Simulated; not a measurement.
Several settings on one geometry of InMe2(NH2) (C2H8InN) (that of the charge 0 singlet, r2SCAN-D4/def2-SVP). The program on 4 threads of Arm Neoverse V2 on a shared host; times are rough.

```xyz
12

In   -0.033   -0.050    0.005
C     2.109   -0.366   -0.027
H     2.333   -1.429   -0.197
H     2.548   -0.063    0.936
H     2.582    0.232   -0.820
C    -1.232    1.752   -0.037
H    -2.270    1.524    0.248
H    -1.231    2.175   -1.053
H    -0.829    2.512    0.649
N    -1.119   -1.768    0.089
H    -0.725   -2.704    0.087
H    -2.133   -1.814    0.120
```

Totals from different functionals, basis sets or treatments of relativity can't be compared as stabilities.

In the def2 sets In takes a core potential; there is no spin–orbit coupling. Correlated methods freeze 7 core orbitals; core or outer-core shells of In are correlated, in sets that lack core-valence functions.

The spins typed aren't always the lowest for that charge.

Q: Give the basis size and estimate the energy, ⟨S²⟩ and time of these runs.

```json
{"run": "1", "method": "UKS PBE0-DH/def2-mTZVP", "charge": "0", "state": "singlet", "further keys": "scf: {lower_state_search: full}; forces asked"}
{"run": "2", "method": "UHF/STO-3G", "charge": "-1", "state": "doublet", "further keys": "accuracy: high; scf: {lower_state_search: light}"}
{"run": "3", "method": "UKS PBE0-D3(BJ)/def2-TZVP", "charge": "-1", "state": "doublet", "further keys": "fitting: {mean_field: def2-universal-jkfit}; nuclear_model: gaussian; pseudopotentials: {relativity: none}; scf: {omitted_lower_state_checks: [starts]}; forces asked"}
```

A: 
| run | functions | energy (Eh) | ⟨S²⟩ | wall time |
| --- | --- | --- | --- | --- |
| 1 | 117 | -325.6690 | 0.00 | 9 s |
| 2 | 50 | -5815.8824 | 0.77 | 0.75 s |
| 3 | 191 | -325.7711 | 0.75 | 7 s |

The highest occupied level of an anion often lies above zero with these methods, and sets without diffuse functions describe the outer electron poorly.
